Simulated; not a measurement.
Reaction (ligand exchange at the Si–C bond): `CO[Si](F)(F)C#N` + NH₃ → `CO[Si](N)(F)F` + `C#N`

Isolated molecules relaxed with PBE0-D4/def2-TZVP; ΔE leaves out vibrations. CCSD(T)/CBS is the MP2 limit (def2-TZVPP, def2-QZVPP) plus CCSD(T) − MP2 in def2-TZVPP, frozen cores. This one scheme is used for every species. Functionals use def2-TZVPP. One conformer a species, not always the lowest.

`CO[Si](F)(F)C#N`:

Cartesian coordinates in Å:
```
C -0.715 -1.403 -0.314
O -0.144 -0.266 -0.943
Si 0.216 1.147 -0.300
F -1.045 1.932 0.214
F 0.946 2.018 -1.376
C 1.325 0.940 1.148
N 2.002 0.745 2.059
H -1.763 -1.218 -0.068
H -0.168 -1.664 0.596
H -0.653 -2.232 -1.016
```

NH₃:

Cartesian coordinates in Å:
```
N -0.236 0.152 0.023
H 0.571 0.737 -0.155
H -0.042 -0.373 0.867
H -0.293 -0.516 -0.736
```

`CO[Si](N)(F)F`:

```xyz
11

C    -0.711    1.594   -0.803
O    -0.634    0.515    0.106
Si    0.346   -0.758   -0.003
N     0.451   -1.488    1.501
F     1.726   -0.255   -0.617
F    -0.150   -1.847   -1.043
H    -1.182    2.434   -0.292
H    -1.321    1.323   -1.669
H     0.281    1.900   -1.148
H     0.502   -0.961    2.354
H     0.691   -2.457    1.616
```

`C#N`:

```xyz
3

C     0.010   -0.011   -0.021
N    -0.437    0.481    0.912
H     0.427   -0.470   -0.891
```

CCSD(T)/CBS gives -9.8 kcal/mol.

Q: Another level gave -9.6 kcal/mol. Which?
A. B2PLYP/def2-TZVPP
B. RPA@PBE/def2-TZVPP
C. r2SCAN0/def2-TZVPP
D. revPBE/def2-TZVPP

A: A. B2PLYP -9.6, RPA@PBE/def2-TZVPP -8.4, r2SCAN0 -10.6, revPBE -7.2 kcal/mol.

Largest T1 diagnostic among the species: 0.014.

From PBE to PBE0 (25 % exact exchange), in def2-TZVPP and without D4, ΔE moves by −1.3 kcal/mol. In def2-TZVPP, CCSD(T) changes the Hartree–Fock value by +2.1 kcal/mol (the triples alone add +0.6 kcal/mol) and MP2 changes it by +2.3 kcal/mol.

CCSD(T)/CBS has its own doubt, a few kJ/mol and more with outer-core shells, so smaller differences from it don't rank the levels.

Wall times of runs on species here (3 to 11 atoms): PBE0-D4/def2-TZVPP single point (4 runs), 0.3 to 3.5 s each on 2 to 4 threads; PBE0-D4/def2-TZVP relaxation (4 runs), 1.3 to 38 s each on 2 to 4 threads; MP2/def2-QZVPP single point (2 runs), 20 to 26 s each on 4 threads; CCSD(T)/def2-TZVPP single point (4 runs), 0.6 s to 5.8 min each on 2 to 4 threads. They ran on various AMD EPYC, Arm Neoverse and Intel Xeon processors (where recorded). Some hosts were shared with other jobs. The program was a development build.
